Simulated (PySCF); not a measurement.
Constitutional and geometric isomers with formula C3H8Si. Gas-phase values, no solvent. One relaxed conformer stands for each flexible species; it need not be the lowest. Strings in code marks are SMILES.

Method: ωB97X-D3(BJ)/def2-TZVP // PBE0-D3(BJ)/def2-TZVP (PySCF). All candidates: neutral, multiplicity 1. Excitations are Tamm–Dancoff values on a coarser integration grid. The basis has no diffuse functions, so Rydberg states are missing or too high.

* **HOMO–LUMO gap**: 9.31 eV
* **HOMO**: -8.39 eV
* **T1 excitation (TDA)**: 2.65 eV

Question: Identify which member has these values.
A. `C=[Si](C)C`
B. `C[C@@H]1C[SiH2]1`
C. `C=CC[SiH3]` (C–C–C–Si torsion 106°)
D. `CCC=[SiH2]` (C–C–C–Si torsion 119°)

Answer: D, `CCC=[SiH2]` (C–C–C–Si torsion 119°). The others give `C[C@@H]1C[SiH2]1`: 11.24 eV, -9.03 eV, 5.17 eV; `C=CC[SiH3]` (C–C–C–Si torsion 106°): 11.83 eV, -9.56 eV, 4.45 eV; `C=[Si](C)C`: 10.13 eV, -8.18 eV, 3.37 eV
